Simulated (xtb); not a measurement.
H2BO2, charge +1, singlet, geometry from GFN2-xTB (a state made from the parent by changing its charge), atoms displaced at random by about 0.06 Å a coordinate; xtb with GFN2-xTB.

Starting point, a job that works:

Input for xtb:
```
$ xtb mol.xyz --gfn 2 --chrg 1 --uhf 0 --ohess --json

# file mol.xyz
5

O      1.17083704     0.11737135    -0.37683669
B     -0.13973760    -0.03268546    -0.07880039
O     -1.19666104    -0.00159073     0.47182669
H      1.91677575     0.02633625    -0.78893203
H     -1.99407566    -0.22080539     0.77897784
```

It converges to -10.00488 Eh.

Edit:
```diff
-$ xtb mol.xyz --gfn 2 --chrg 1 --uhf 0 --ohess --json
+$ xtb mol.xyz --gfn 3 --chrg 1 --uhf 0 --ohess --json
```

Question: What does the program do after this edit?

Answer: --gfn 3 names no method. The program accepts it and gives the same energy as the correct input, -10.00488 Eh, so here the slip does no harm.

Edit:
```diff
-$ xtb mol.xyz --gfn 2 --chrg 1 --uhf 0 --ohess --json
+$ xtb mol.xyz --gfn 2 --chrg 1 --uhf 0 --ohess --alpb ch2c2 --json
```

Question: Predict the outcome of the edited job.

Answer: The solvent name is misspelt. The program stops before any SCF cycle: `-1- solv_model_loadInternalParam: solvent: 'ch2c2' is not parametrized`.

Edit:
```diff
-$ xtb mol.xyz --gfn 2 --chrg 1 --uhf 0 --ohess --json
+$ xtb mol.xyz --gfn 2 --chrg 1 --uhf 0 --ohess --optimise --json
```

Question: What happens when this is run?

Answer: An option is misspelt. The program ignores the option; the run is otherwise unchanged.
